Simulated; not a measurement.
Reaction: BNH (SMILES [N]=B, doublet) → BNH (SMILES [B]=N, doublet)
Each species at its own B3LYP-D3(BJ)/def2-TZVP minimum.

Quantity: isomerisation energy (enthalpy at 298 K, B3LYP-D3(BJ) rigid-rotor harmonic-oscillator terms), in kJ/mol. UHF or UKS for unpaired electrons; spin-orbit terms are left out. CBS(X,Y): correlation extrapolated as X^-3, Hartree-Fock from the larger set (Q,5: extrapolated as (X+1)exp(-9√X)). A bracket is a step between two methods taken in the basis named. Functionals run without relativity, which enters their differences from the composite level below. Double hybrids freeze cores in their MP2 part. 'core' is core correlation in cc-pwCVTZ, 'X2C' scalar relativity in cc-pVTZ-DK, both at CCSD(T). The UHF reference of HBN (B=[N], doublet) is spin-contaminated (<S^2> up to 0.03 over the pure value in the sets run). The UHF reference of HBN ([B]=N, doublet) is spin-contaminated (<S^2> up to 0.10 over the pure value in the sets run).

CCSD(T)/CBS(cc-pVQZ,cc-pV5Z) + [CCSDT(Q) - CCSD(T)]/cc-pVQZ + [CCSDTQ - CCSDT(Q)]/cc-pVDZ + core + X2C gives -79.6 kJ/mol.

### Question
What does PBE/def2-TZVPD give here, and how do the other levels compare?

### Answer
PBE gives -79.8 kJ/mol, 0.2 kJ/mol below it. Differences of the others: r2SCAN/def2-TZVPD -0.3; B3LYP/def2-TZVPD 17.6; PBE0/def2-TZVPD 3.5; wB97M-V/def2-TZVPD 19.6; B2PLYP/def2-TZVPD 8.7; CCSD(T)/CBS(cc-pVQZ,cc-pV5Z) + core + X2C -0.5 kJ/mol. PBE, r2SCAN and CCSD(T) all lie within about 0.5 kJ/mol of the composite value, too close together to rank.
